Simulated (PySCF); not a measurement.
Al(F)(SH)2 (AlFH₂S₂), SMILES [F][Al]([SH])[SH]. Atoms are numbered in the order given.

```xyz
6

Al    -0.3684    -0.0038     0.0000
F     -2.0304     0.0717     0.0000
S      0.7729     1.8515     0.0000
H     -0.3436     2.6191     0.0000
S      0.5760    -1.9628     0.0000
H      1.8237    -1.4338     0.0000
```
Charge 0, spin multiplicity 1.

Geometry optimised at B3LYP-D3(BJ)/def2-SVP. Other conformers were not sampled.

Method: PBE0/def2-TZVPD (PySCF).

Atomic charges (e):

```tsv
atom	IAO	meta-Löwdin
Al1	___	0.97
F2	___	-0.55
S3	___	-0.34
H4	___	0.13
S5	___	-0.33
H6	___	0.12
```

Question: Fill in the missing entries. (Estimate from the structure and the level; the computed values follow.)

Answer: 
- Al1, IAO: 1.07
- F2, IAO: -0.58
- S3, IAO: -0.38
- H4, IAO: 0.13
- S5, IAO: -0.36
- H6, IAO: 0.12
